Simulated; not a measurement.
The gradient vanishes at this geometry of GeH3.

```xyz
4

Ge     0.0000     0.0000     0.0000
H     -0.7535     0.0000     1.3051
H     -0.7535     0.0000    -1.3051
H      1.5070     0.0000     0.0000
```
Charge 0, spin multiplicity 2.

Problem. Minimum or saddle, according to frozen-core MP2/def2-TZVP, unrestricted?

Solution. First-order saddle, 684i cm⁻¹. Harmonic wavenumbers (cm⁻¹): 684i, 862, 862, 2295, 2326, 2326. The lowest imaginary mode moves mainly H2, H3, H4. Stepping along it and relaxing lowers the energy by 4.90 kcal/mol: the bonds are kept, in a shape that is pyramidal, angles summing to 334° (that point against this one: sorted bond angles differing by up to 9°), and the point group is then C3v (minimum). At the final point <S²> of the reference = 0.75.
